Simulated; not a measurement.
C₁₁H₂₃HfN₃⁻, that is HfCp(NMe2)3 with one electron more. Total charge -1; doublet. Geometry PBE-D4/def2-SVP, that of the neutral singlet.

Cartesian coordinates in Å:
```
Hf 0.2840 0.0139 -0.0868
C 2.8175 0.1734 0.2148
C 2.4770 1.2757 -0.6239
C 2.0328 0.7538 -1.8734
C 2.1045 -0.6718 -1.8108
C 2.5919 -1.0307 -0.5217
H 3.2005 0.2325 1.2425
H 2.5435 2.3377 -0.3565
H 1.7044 1.3510 -2.7337
H 1.8328 -1.3679 -2.6147
H 2.7713 -2.0493 -0.1555
N -1.1449 -0.3708 -1.5443
C -2.4100 -0.9398 -1.0981
C -1.1407 -0.1996 -2.9824
H -3.2739 -0.2726 -1.3434
H -2.4082 -1.0986 -0.0004
H -2.6197 -1.9262 -1.5832
H -0.1893 0.2371 -3.3399
H -1.2932 -1.1694 -3.5205
H -1.9631 0.4790 -3.3205
N -0.3954 1.7489 0.8105
C 0.3668 2.3985 1.8573
C -1.5632 2.5168 0.4259
H 0.7435 3.4087 1.5538
H 1.2494 1.7909 2.1527
H -0.2421 2.5486 2.7836
H -2.1344 1.9908 -0.3644
H -2.2513 2.6862 1.2914
H -1.2936 3.5296 0.0321
N -0.1352 -1.3991 1.3729
C 0.0415 -2.8046 1.0680
C -0.5488 -1.1801 2.7433
H 0.8433 -3.2879 1.6835
H 0.3109 -2.9534 -0.0007
H -0.8957 -3.3898 1.2456
H -0.7032 -0.1001 2.9373
H -1.5110 -1.7038 2.9751
H 0.2013 -1.5578 3.4841
```

In the def2 sets Hf takes a core potential; there is no spin–orbit coupling. Single mean-field runs in def2-TZVP are fitted with def2-universal-jkfit. At PBE-D4/def2-TZVP, PBE0-D4/def2-TZVP, ωB97X-V/def2-TZVP the highest occupied level of the charge -1 doublet lies above zero (up to 2.86 eV). By energy differences it is unbound by 0.91 eV (vertical, to the charge 0 singlet, at PBE-D4/def2-TZVP) and held by the finite basis. At PBE-D4/def2-TZVP the gap within one spin of the charge -1 doublet nearly closes, so an electron or hole may be smeared out by delocalisation error.

Q: Estimate the α-spin orbital energies around the gap (eV) with PBE-D4/def2-TZVP, PBE0-D4/def2-TZVP, ωB97X-V/def2-TZVP.

A: 
| orbital | PBE-D4/def2-TZVP | PBE0-D4/def2-TZVP | ωB97X-V/def2-TZVP |
| --- | --- | --- | --- |
| HOMO−5 | -2.02 | -3.01 | -5.26 |
| HOMO−4 | -1.99 | -2.98 | -5.23 |
| HOMO−3 | -1.08 | -2.19 | -4.47 |
| HOMO−2 | -0.96 | -2.04 | -4.32 |
| HOMO−1 | -0.69 | -1.73 | -3.93 |
| HOMO | 2.86 | 2.40 | 0.73 |
| LUMO | 2.95 | 3.70 | 5.36 |
| LUMO+1 | 3.27 | 4.25 | 6.22 |
| LUMO+2 | 3.71 | 4.51 | 6.32 |
| LUMO+3 | 3.72 | 4.63 | 6.60 |
| LUMO+4 | 3.76 | 4.69 | 6.61 |
| LUMO+5 | 4.08 | 4.99 | 7.00 |
| β HOMO | -0.64 | -1.65 | -3.83 |
| β LUMO | 2.96 | 3.72 | 5.36 |

Wall-clock times with 38 atoms in the input: PBE-D4/def2-TZVP single point, 6 s; PBE0-D4/def2-TZVP single point, 7.5 s; wB97X-V/def2-TZVP single point, 12 s. They ran on one NVIDIA H100 GPU, with 2 threads of AMD EPYC 7R13. Launch command: `dft run in.yaml --threads 2 --pin off --events-out ev --progress --plain --max-ram 22528MiB --backend cuda --devices 0, --max-vram 18GiB`. Each time covers all that its run computed. The hosts and some GPUs were shared with other jobs. The program was a development build.
